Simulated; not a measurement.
**Calibrating MP2/def2-TZVPP on molecular compounds of Ge**

The vertical ionisation energy (cation less neutral) in eV of 7 molecular compounds of Ge: x at MP2/def2-TZVPP, y at CCSD(T)/def2-TZVPP. Shapes, held fixed at every level: PBE0-D4/def2-TZVP. Flexible molecules stand in one conformer, not always the lowest. Programs: an electronic-structure code.

```
                                  molecule  x (eV)  y (eV)
                               GeH2(SeH)Cl    9.57    9.50
                                  GeH3(SH)    9.77    9.68
                                   Ge(SH)4    9.92    9.72
                            GeH(CH3)(SH)Cl    9.96    9.85
                                 GeH3(NH2)   10.05       ?
                                GeH(SH)Cl2   10.43   10.32
C2H6F2GeO2 (SMILES C[O][Ge]([F])([F])[O]C)   11.85   11.39
```

Q: Fit y = c + s·x to the known rows and predict y for GeH3(NH2).

A: 
1. Means of the 6 rows: x = 10.2500, y = 10.077.
2. Σ(Δx)² = 3.4782, Σ(Δx·Δy) = 2.9111, so the slope is 2.9111/3.4782 = 0.83696.
3. Intercept: 10.077 − (0.83696) × 10.2500 = 1.498. The largest residual of the fit is 0.093.
4. GeH3(NH2): 1.498 + 0.83696 × 10.05 = 9.91 eV.

CCSD(T)/def2-TZVPP gives 9.83 eV, so the prediction is off by +0.08 eV, within the largest residual. Uncorrected, MP2/def2-TZVPP misses GeH3(NH2) by +0.22 eV, and the other rows by 0.17 on average. The line removes about 65 % of this miss. C2H6F2GeO2 lies far out in x and weighs most in the slope. Left out in turn, the other rows are missed by 0.09 eV on average, so much of the error is systematic among these molecules. Cations run unrestricted. Relativity is left out for Ge, Se. Outer-core shells of Ge, Se are correlated, in sets that cover them unevenly.

Cost: 7 timed runs behind this (CCSD(T)/def2-TZVPP single point; inputs of 6 to 13 atoms) needed 2.6 to 39 s of wall time each (median 13 s), on 2 threads of AMD EPYC 7R13 (where recorded), plus one NVIDIA H100 GPU for 5 of the runs. Launch command of the longest: `dft run in.yaml --threads 2 --pin off --events-out ev --progress --plain --max-ram 32768MiB --backend cuda --devices 0, --max-vram 18GiB`. Some hosts and some GPUs were shared, so the times are rough. The program was a development build.
